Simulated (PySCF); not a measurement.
A GIAO shielding run with PySCF 2.14 (density fitting, non-relativistic, gas phase) on SMILES [BH3-]C1CC1, [C$_{3}$H$_{8}$B]-:

```
{"job": {"kind": "nmr", "xc": "PBE0", "basis": "pcSseg-1"}, "charge": -1, "multiplicity": 1}
B      1.503034     0.180089     0.133040
C      0.043248    -0.219109    -0.470073
C     -1.061047    -0.737512     0.415354
C     -1.176845     0.626667    -0.208941
H      2.230667    -0.834601     0.241496
H      1.347107     0.690850     1.268781
H      2.078231     1.009982    -0.609320
H      0.033846    -0.678308    -1.472039
H     -1.741698    -1.521270     0.055416
H     -0.850967    -0.795883     1.490033
H     -1.935716     0.765638    -0.991193
H     -1.045968     1.501995     0.438513
```

Hardware: 1 thread of an Arm Neoverse V1, shared host. The job also computes population analyses, field gradients.

**Question.** How large is the calculation?

**Answer.** 32 electrons, 108 basis functions and 553 auxiliary functions.

**Question.** How long does it take?

**Answer.** 6.1 s of wall time, with 12 SCF cycles and 4 response iterations. Times on a shared host scatter by some tens of per cent.

**Question.** And these other runs on the same molecule and hardware: GIAO shielding at PBE0/pcSseg-2; spin–spin coupling at B3LYP/pcJ-1?

**Answer.** PBE0/pcSseg-2: 256 functions, 21 s; B3LYP/pcJ-1: 188 functions, 13 s.
